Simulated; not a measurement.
Gas-phase electronic energies from the program, PBE0-D4/def2-TZVP geometries. CCSD(T)/CBS adds triple-zeta CCSD(T) − MP2 to the extrapolated MP2 energy (def2 sets, frozen cores). This one scheme is used for every species. DFT in def2-TZVPP. B3LYP here is the variant with VWN-RPA as its local correlation; programs differ in this. One conformer a species, not always the lowest.

`CBCC#CC` + NH₃ → `CBCN` + `C#CC`  (substitution at a C–C bond)

Task: Is it downhill or uphill in electronic energy at CCSD(T)/CBS, and by how much? (Best estimate.)

Result: the program gave: Uphill: ΔE = +64.8 kJ/mol.

Task: What do these levels give: PBE-D4, PBE0-D4, PBE0, B3LYP, HF/def2-TZVPP, SCS-MP2/def2-TZVPP, CCSD/def2-TZVPP, CCSD(T)/def2-TZVPP, MP2/def2-QZVPP, HF/CBS(def2), MP2/CBS(def2), CCSD/CBS(def2)? (An estimate is asked.)

Result: Computed: PBE-D4 73.0, PBE0-D4 70.8, PBE0 67.1, B3LYP 57.9, HF/def2-TZVPP 44.0, SCS-MP2/def2-TZVPP 67.0, CCSD/def2-TZVPP 60.3, CCSD(T)/def2-TZVPP 64.9, MP2/def2-QZVPP 75.8, HF/CBS(def2) 44.0, MP2/CBS(def2) 75.8, CCSD/CBS(def2) 60.2 kJ/mol.

Largest T1 diagnostic among the species: 0.011.

The D4 term adds +5.9 kJ/mol with B3LYP and +3.6 kJ/mol with PBE0; it sums over pairs of atoms, weighted by their polarisabilities, and B3LYP, whose exchange is more repulsive, gets the larger term. In def2-TZVPP, CCSD(T) changes the Hartree–Fock value by +20.9 kJ/mol (the triples alone add +4.6 kJ/mol) and MP2 changes it by +31.8 kJ/mol.

Wall times of runs on species here (4 to 15 atoms): PBE0-D4/def2-TZVPP single point (4 runs), 0.46 to 3.5 s each on 2 to 4 threads; CCSD(T)/def2-QZVPP single point, 10 s on 2 threads; PBE0-D4/def2-TZVP relaxation (4 runs), 2.4 to 54 s each on 2 to 4 threads; CCSD(T)/def2-TZVPP single point (4 runs), 1.6 s to 9.3 min each on 2 to 4 threads. They ran on various AMD EPYC, Arm Neoverse and Intel Xeon processors. The hosts were shared with other jobs. The program was a development build.
